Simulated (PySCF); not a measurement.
CF3O2S, doublet, geometry from GFN2-xTB. Base run: B3LYP/STO-3G in PySCF.

The PySCF input:
```python
from pyscf import gto, scf, dft

mol = gto.M(
    atom='''
O     1.367582   -1.429716    0.045122
S     1.110873   -0.065506   -0.335702
O     1.645659    0.981520    0.494802
C    -0.927084    0.110382   -0.018583
F    -1.170595   -0.099729    1.258641
F    -1.310479    1.327122   -0.367636
F    -1.554191   -0.786130   -0.761744
''',
    basis='sto-3g',
    charge=0,
    spin=1,
    verbose=4,
    symmetry=True,
)

mf = dft.UKS(mol)
mf.xc = 'b3lyp'
mf.kernel()
mf.analyze()
```

Variants of this job, named by their change:

| change | ΔE vs base (eV) | point group used | SCF cycles |
|---|---|---|---|
| base | 0.00 | Cs | 13 |
| symmetry = off | 0.00 | C1 | 14 |
| irrep_nelec = A':(20, 20) A":(13, 12) | 9.80 | Cs | 16 |
| irrep_nelec = A':(22, 20) A":(11, 12) | 5.60 | Cs | 12 |

Open shells are given as the SCF converged; they aren't shown to be the lowest states, and a large step between rows can be another state.
